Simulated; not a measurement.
Ba I, 56 electrons, occupied as [Xe] 6s1 6p1 (not the ground configuration).

Calculated with a radial shooting solver on a logarithmic mesh with Libxc functionals: Dirac Kohn-Sham, XLYP, spin-unpolarised, spherical densities, point nucleus; open shells fill j = l - 1/2 first.

Energy parts (hartree):
total: -8140.6131
kinetic: 8691.2420
electron-nucleus: -19795.0961
Hartree: 3162.7785
exchange-correlation: -199.5374

Orbitals (lengths in bohr, moments of r in powers of bohr; r(max) is where P^2 peaks):
| orbital | occ. | eigenvalue (hartree) | <r^4> | r(max) |
|---|---|---|---|---|
| 1s1/2 | 2 | -1368.505 | 2.073e-06 | 0.01642 |
| 2s1/2 | 2 | -216.2468 | 0.0003456 | 0.09301 |
| 2p1/2 | 2 | -203.7040 | 0.0002187 | 0.07106 |
| 2p3/2 | 4 | -189.6672 | 0.0002685 | 0.07613 |
| 3s1/2 | 2 | -45.66272 | 0.01439 | 0.2665 |
| 3p1/2 | 2 | -40.39954 | 0.01352 | 0.2531 |
| 3p3/2 | 4 | -37.68703 | 0.01580 | 0.2642 |
| 3d3/2 | 4 | -28.45247 | 0.01238 | 0.2132 |
| 3d5/2 | 6 | -27.87420 | 0.01300 | 0.2164 |
| 4s1/2 | 2 | -8.97848 | 0.3837 | 0.6252 |
| 4p1/2 | 2 | -7.06598 | 0.4593 | 0.6372 |
| 4p3/2 | 4 | -6.49965 | 0.5353 | 0.6614 |
| 4d3/2 | 4 | -3.37722 | 0.8888 | 0.6907 |
| 4d5/2 | 6 | -3.28103 | 0.9346 | 0.6988 |
| 5s1/2 | 2 | -1.26568 | 13.49 | 1.470 |
| 5p1/2 | 2 | -0.76942 | 24.04 | 1.622 |
| 5p3/2 | 4 | -0.69260 | 28.95 | 1.692 |
| 6s1/2 | 1 | -0.13423 | 926.1 | 3.985 |
| 5d3/2 | 0 | -0.09964 | 372.7 | 2.451 |
| 5d5/2 | 0 | -0.09475 | 409.1 | 2.497 |
| 6p1/2 | 1 | -0.05925 | 3117 | 5.136 |
| 6p3/2 | 0 | -0.05371 | 3768 | 5.383 |

The highest occupied level is 6p1/2 at -1.612 eV. The configuration is held as typed, so some empty levels lie below it. Summed over all electrons, <r^2> = 112.8 bohr^2, which gives a Langevin (diamagnetic) susceptibility term of -89.3 x 10^-6 cm^3/mol.

The calculation behind this took 0.24 s (wall time) on one thread (processor not recorded).
